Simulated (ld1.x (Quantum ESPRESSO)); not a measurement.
**tantalum (Ta): ultrasoft pseudisation with PBE, scalar-relativistic reference atom.**

* Element: Ta (Z = 73)
* Generator: ld1.x (Quantum ESPRESSO) 7.5
* Type: ultrasoft
* Functional: PBE
* Relativity: scalar-relativistic
* Frozen core: [Kr] 4d10 4f14
* Valence charge: 13
* Reference configuration: 5s2 5p6 5d3 6s0 6p0 (charge +2)
* Partial waves: 5s (bound): rcut 1.75, rcutus 2.20 bohr; 6s (bound, empty): rcut 1.75, rcutus 2.20 bohr; 5p (bound): rcut 1.90, rcutus 2.45 bohr; 6p (bound, empty): rcut 1.90, rcutus 2.45 bohr; 5d (bound): rcut 2.05, rcutus 2.55 bohr; 5d channel at -0.4 Ry: rcut 2.05, rcutus 2.55 bohr
* Local potential: all-electron potential smoothed inside 2.30 bohr (lloc = -1)
* Core correction: Bessel-smoothed model core, default radius (core density twice the valence density)
* Augmentation charge: built from norm-conserving waves at rcut, not smoothed further

All-electron outer shells of the reference configuration (PBE, scalar-relativistic, ld1.x):

| shell | level (eV) | outermost node (bohr) | outermost maximum (bohr) |
| --- | --- | --- | --- |
| 5s | -88.55 | 0.54 | 0.98 |
| 5p | -54.95 | 0.58 | 1.13 |
| 4f | -40.27 | – | 0.44 |
| 6s | -18.43 | 1.31 | 2.58 |
| 5d | -18.31 | 0.65 | 1.54 |
| 6p | -12.54 | 1.56 | 3.23 |

Is the overlap operator S = 1 + Σ q|β⟩⟨β| positive definite (Bessel basis up to 400 Ry)?

No: its lowest eigenvalue is -0.696, in the s channel, so the generalised eigenproblem breaks down once the basis is large enough.

Test run stopped at test 1 of 7 (negative norm?).

A Bessel basis up to 400 Ry misses an occupied level by 0.39 Ry, so cutoffs and ghosts were not judged. Its overlap operator is not positive definite in a basis up to 400 Ry (lowest eigenvalue s -0.70), so the file is unfit for use: the generalised eigenproblem breaks down once the basis is large enough, and its test numbers describe a broken file.

Run time: the run behind this took 1.2 s of wall time on one thread (processor not recorded).
